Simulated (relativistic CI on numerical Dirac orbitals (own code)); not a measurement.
Electric-dipole lines of Mt⁵¹⁺

Computed by Dirac-Coulomb-Breit CI, orbitals from a KLI potential per configuration, QED by a radiative potential, unscaled Slater integrals (own radial code, finite nucleus).

Configurations in the expansion (outside the closed core [Ar] 3d10): 4s2.4p6.4d10.4f12, 4s2.4p6.4d9.4f13, 4s2.4p6.4d10.4f11.5s, 4s2.4p6.4d8.4f14, 4s2.4p6.4d10.4f10.5s2, 4s2.4p5.4d10.4f13, 4s2.4p6.4d10.4f11.5p, 4s2.4p6.4d10.4f10.5s.5p, 4s2.4p6.4d9.4f12.5s, 4s2.4p6.4d10.4f11.5d, 4s2.4p6.4d9.4f11.5s2, 4s2.4p4.4d10.4f14, 4s2.4p6.4d10.4f10.5s.5d, 4s2.4p6.4d10.4f10.5p2, 4s2.4p6.4d8.4f13.5s, 4s.4p6.4d10.4f13, 4s2.4p6.4d10.4f11.5f, 4s2.4p6.4d9.4f12.5p, 4s2.4p5.4d9.4f14, 4s2.4p6.4d10.4f11.6s, 4s2.4p6.4d10.4f11.5g, 4s2.4p6.4d8.4f13.5d, 4s2.4p5.4d10.4f11.5s2, 4s2.4p5.4d10.4f12.5s, 4p6.4d10.4f14, 4s2.4p6.4d10.4f11.6d, 4s.4p6.4d9.4f14, 4s2.4p6.4d10.4f11.7s, 4s2.4p4.4d10.4f13.5s, 4s.4p5.4d10.4f14, 4s.4p6.4d10.4f12.5s, 4s.4p5.4d10.4f13.5s, 4p6.4d10.4f13.5s, 4s.4p6.4d10.4f12.6s, 4p6.4d10.4f13.5p. Levels of other configurations are missing.

```csv
λ vac (Å),Lower,Upper,A (s⁻¹),log gf,S velocity/length
21.168,4s2.4p6.4d10.4f12 3H_4 [11],4s2.4p6.4d9.4f13 3G°_3 [196],8.10e+12,0.58,0.77
21.434,4s2.4p6.4d10.4f12 1I_6 [9],4s2.4p6.4d9.4f13 1H°_5 [185],7.21e+12,0.74,0.75
21.502,4s2.4p6.4d10.4f12 3H_5 [5],4s2.4p6.4d9.4f13 3G°_4 [180],4.42e+12,0.44,0.76
24.520,4s2.4p6.4d10.4f12 3H_6 [1],4s2.4p6.4d9.4f13 3G°_5 [91],5.76e+12,0.76,0.73
24.577,4s2.4p6.4d10.4f12 3F_4 [2],4s2.4p6.4d9.4f13 3D°_3 [92],3.94e+12,0.40,0.75
25.018,4s2.4p6.4d10.4f12 3H_5 [5],4s2.4p6.4d9.4f13 3G°_4 [102],2.49e+12,0.32,0.73
25.257,4s2.4p6.4d10.4f12 1I_6 [9],4s2.4p6.4d9.4f13 3H°_5 [113],2.03e+12,0.33,0.71
25.340,4s2.4p6.4d10.4f11.5s 5I°_8 [14],4s2.4p6.4d9.4f12.5s 5I_8 [394],3.05e+12,0.70,0.97
25.403,4s2.4p6.4d10.4f12 1D_2 [3],4s2.4p6.4d9.4f13 1D°_2 [88],3.06e+12,0.17,0.79
25.505,4s2.4p6.4d10.4f12 3F_4 [2],4s2.4p6.4d9.4f13 3F°_4 [67],2.25e+12,0.29,0.76
25.510,4s2.4p6.4d10.4f12 3H_6 [1],4s2.4p6.4d9.4f13 3H°_6 [64],9.51e+11,0.08,0.75
34.756,4s2.4p6.4d10.4f11.5s 5I°_8 [14],4s2.4p6.4d10.4f11.5p 5I_8 [200],1.68e+12,0.71,0.96
34.784,4s2.4p6.4d10.4f11.5s 3F°_4 [24],4s2.4p6.4d10.4f11.5p 3G_5 [218],2.65e+12,0.72,1.00
34.789,4s2.4p6.4d10.4f11.5s 3H°_6 [18],4s2.4p6.4d10.4f11.5p 3I_7 [208],2.59e+12,0.85,1.03
34.836,4s2.4p6.4d10.4f11.5s 5I°_7 [26],4s2.4p6.4d10.4f11.5p 5I_7 [225],1.64e+12,0.65,0.96
34.839,4s2.4p6.4d10.4f11.5s 5G°_5 [38],4s2.4p6.4d10.4f11.5p 5H_6 [249],2.51e+12,0.77,1.02
34.901,4s2.4p6.4d10.4f11.5s 3G°_5 [20],4s2.4p6.4d10.4f11.5p 3F_4 [209],2.12e+12,0.54,0.91
34.908,4s2.4p6.4d10.4f11.5s 3F°_4 [17],4s2.4p6.4d10.4f11.5p 1F_3 [205],2.40e+12,0.49,0.92
34.927,4s2.4p6.4d10.4f11.5s 5G°_6 [30],4s2.4p6.4d10.4f11.5p 5H_7 [232],2.45e+12,0.83,1.03
34.927,4s2.4p6.4d10.4f11.5s 3G°_5 [16],4s2.4p6.4d10.4f11.5p 3H_6 [203],2.13e+12,0.70,1.02
34.955,4s2.4p6.4d10.4f11.5s 5I°_8 [14],4s2.4p6.4d10.4f11.5p 5K_9 [198],2.86e+12,1.00,1.05
34.964,4s2.4p6.4d10.4f11.5s 5I°_7 [26],4s2.4p6.4d10.4f11.5p 5K_8 [222],2.84e+12,0.95,1.05
35.028,4s2.4p6.4d10.4f11.5s 3D°_3 [22],4s2.4p6.4d10.4f11.5p 3F_4 [215],2.33e+12,0.59,0.99
35.030,4s2.4p6.4d10.4f11.5s 3I°_7 [15],4s2.4p6.4d10.4f11.5p 3I_7 [201],1.72e+12,0.68,0.96
35.032,4s2.4p6.4d10.4f11.5s 3I°_7 [15],4s2.4p6.4d10.4f11.5p 5I_8 [200],1.06e+12,0.52,1.03
35.037,4s2.4p6.4d10.4f11.5s 5I°_6 [27],4s2.4p6.4d10.4f11.5p 3H_5 [223],2.34e+12,0.68,0.90
35.051,4s2.4p6.4d10.4f11.5s 3K°_8 [34],4s2.4p6.4d10.4f11.5p 3L_9 [233],2.83e+12,1.00,1.06
35.066,4s2.4p6.4d10.4f11.5s 3I°_7 [44],4s2.4p6.4d10.4f11.5p 3K_8 [254],2.25e+12,0.85,1.04
35.095,4s2.4p6.4d10.4f11.5s 3I°_7 [15],4s2.4p6.4d10.4f11.5p 3H_6 [199],2.38e+12,0.76,0.90
35.166,4s2.4p6.4d10.4f11.5s 3L°_9 [48],4s2.4p6.4d10.4f11.5p 3M_10 [256],2.83e+12,1.04,1.07
```

Terms are leading LS components. Brackets give the number of a level in order of energy, since labels repeat. The list gives strong lines, with weight on those to low levels, among the lowest 400 of 9972 levels, so that lines to higher ones, which can be the strongest, are missing. Levels whose partners in the same complex of configurations lie outside the list can be far off, and so can their lines. Rates are taken at the computed energies, electric ones in the length gauge. A velocity-to-length ratio far from 1 marks an uncertain rate.

At this charge energies of transitions that change n are usually good to better than 1 %, and those within a shell (Δn = 0) to a few per cent.

Question: From the table, what is the radiative lifetime of 4s2.4p6.4d10.4f11.5p 5I_8?

Answer: The listed rates from this level add up to about 2.74e+12 s⁻¹, 100 % of its decay; with all channels τ = 3.65e-13 s.

LS names give the leading component of a level, which can be under half, so a name can repeat, a term be missing and a line seem to break the LS rules.

The calculation behind this needed 18 s of wall time on one thread (processor not recorded).
